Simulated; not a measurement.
Values are calculated unless marked as measured or tabulated.
Dynamic dipole polarisability and lines of the radon ion Rn7+, [Xe] 4f14 5d10 6s1. Level of theory: scalar-relativistic Kohn-Sham, LB94 model potential, spin-polarised, spherical densities, finite nucleus; open shells are filled with parallel spins first (spin-orbit coupling, left out, can overturn this in heavy ions); Fermi nuclear charge, rms radius of each element as measured or else 0.836 A^(1/3) + 0.57 fm (a radial shooting solver on a logarithmic mesh with Libxc functionals). Time-dependent linear response with the Hartree and adiabatic LDA kernel, continuum included through the Sternheimer equations, no spin-orbit coupling, so fine structure and intercombination lines are absent. Lines are the poles of the dipole polarisability below minus the highest occupied eigenvalue, found on a grid refined at the orbital gaps; the lowest seven at most are given, and weak or close lines can be missed. The first line takes the name of the lowest orbital gap if no other gap lies below it; otherwise a line is named after a gap within 0.6 % of it, if that gap stands alone.

| photon energy (eV) | alpha (bohr^3) |
|---|---|
| 0 | 3.033 |
| 5.382 | 3.134 |
| 12.559 | 3.804 |
| 19.736 | 11.10 |
| 26.912 | -0.4469 |
| 34.089 | 1.223 |
| 41.265 | 2.009 |
| 48.442 | 3.394 |
| 55.619 | -1.932 |
| 62.795 | 1.760 |
| 69.972 | 3.667 |

Lines (eV, oscillator strength): 21.376 (58.00 nm, 6s-6p), f = 0.849; 53.547 (23.15 nm, unassigned), f = 1.23; 59.491 (20.84 nm, 6s-7p), f = 0.0491; 77.077 (16.09 nm, 6s-8p), f = 0.399; 80.660 (15.37 nm, unassigned), f = 5.27; 91.968 (13.48 nm, unassigned), f = 0.465. Higher lines, where found, are left out when the end of the mesh affects them. Those listed give 79 % of the static polarisability (sum of f/w^2). Orbital energy gaps for comparison: 6s-6p 20.610 eV; 5d-6p down 52.077 eV; 5d-6p 52.251 eV; 6s-7p 59.818 eV; 5d-5f down 70.293 eV. At laser wavelengths: 1550 nm 3.035, 1064 nm 3.038, 780 nm 3.041, 532 nm 3.051, 355 nm 3.074, 266 nm 3.108, 193 nm 3.181 bohr^3.

Time and hardware: the run behind this took 23 s of wall time on one thread (processor not recorded).
